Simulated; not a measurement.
Saddle point of C3H7Si, doublet (C₃H₄ (C=C=C) + SiH₃ → C₃H₇Si ([CH2][C][CH2][SiH3]); bonds formed: C1–Si4), PBE0-D4/def2-TZVP structure:

```
11
angstrom
C 0.3100 0.5533 -1.1956
C 0.6574 1.0434 -0.0239
C 0.9453 1.4383 1.1767
Si -1.0073 -1.5830 -0.2685
H 1.0039 -0.0532 -1.7681
H -0.5608 0.9344 -1.7180
H 0.6171 0.8743 2.0463
H 1.5212 2.3415 1.3550
H 0.1756 -2.0302 0.5148
H -1.7832 -2.7874 -0.7028
H -1.8792 -0.7315 0.5843
```

Energies are electronic, without zero-point energy. Barriers and step energies count from the start structure reached by relaxing down the imaginary mode; all methods use the PBE0-D4 structures, on which another method's saddle can fall below an end. Basis: def2-TZVPP, with def2-QZVPP for the basis limit; cores frozen in the correlated methods; orbitals are unrestricted. B3LYP uses VWN-RPA correlation. Extrapolation: Hartree–Fock as exp(−7.88 √X), correlation as X^−2.97.

```json
{"method": "SPW92", "barrier (eV)": "-0.112", "step energy (eV)": "-1.071"}
{"method": "PBE-D4", "barrier (eV)": "-0.008", "step energy (eV)": "-0.886"}
{"method": "BLYP-D4", "barrier (eV)": "0.034", "step energy (eV)": "-0.742"}
{"method": "r2SCAN-D4", "barrier (eV)": "0.031", "step energy (eV)": "-1.011"}
{"method": "B97M-V", "barrier (eV)": "?", "step energy (eV)": "-0.949"}
{"method": "PBE0-D4", "barrier (eV)": "0.044", "step energy (eV)": "-1.034"}
{"method": "B3LYP-D4", "barrier (eV)": "0.079", "step energy (eV)": "-0.870"}
{"method": "r2SCAN0-D4", "barrier (eV)": "?", "step energy (eV)": "-1.115"}
{"method": "BHLYP-D4", "barrier (eV)": "0.133", "step energy (eV)": "-1.043"}
{"method": "CAM-B3LYP-D4", "barrier (eV)": "?", "step energy (eV)": "-0.969"}
{"method": "wB97X-V", "barrier (eV)": "0.116", "step energy (eV)": "-1.095"}
{"method": "wB97M-V", "barrier (eV)": "0.117", "step energy (eV)": "-0.999"}
{"method": "B2PLYP", "barrier (eV)": "0.143", "step energy (eV)": "-0.911"}
{"method": "PBE-QIDH", "barrier (eV)": "0.127", "step energy (eV)": "-1.108"}
{"method": "RPA on PBE", "barrier (eV)": "0.177", "step energy (eV)": "-0.895"}
{"method": "HF", "barrier (eV)": "0.277", "step energy (eV)": "-1.104"}
{"method": "MP2", "barrier (eV)": "0.440", "step energy (eV)": "-0.790"}
{"method": "CCSD", "barrier (eV)": "0.198", "step energy (eV)": "-0.984"}
{"method": "CCSD(T)", "barrier (eV)": "0.170", "step energy (eV)": "-0.952"}
```

(1) Fill in the withheld barriers. (Judge from chemistry; the value comes from the calculation.)

No T1 diagnostic of these runs exceeds 0.034. ⟨S²⟩ of the unrestricted Hartree–Fock references: 0.77 to 0.98 (a pure state has 0.75). The unrestricted reference is spin-contaminated, which hurts MP2 most.

Answers

(1) The calculation gives: CAM-B3LYP-D4 0.128; r2SCAN0-D4 0.056; B97M-V 0.081 eV. Each is the energy of the saddle less that of the start structure, by the same method.

For comparison, the barrier by CCSD(T) at an estimated basis limit (MP2 extrapolated from triple and quadruple zeta, plus CCSD(T) − MP2 in triple zeta) is 0.169 eV.

Radical steps of this kind take place in plasma deposition and etching.

Labels in which every atom is bracketed show which atoms are joined, not bond orders.

For scale, one of the runs: CCSD(T)/def2-TZVPP, 233 basis functions, launched by `dft run in.yaml --threads 8 --pin off --events-out ev --progress --plain --max-ram 19148MiB`. The run took 78 s on 8 CPU threads of a Oxide Virtual Turin-like (shared host), with 11 GiB of host memory at its peak.
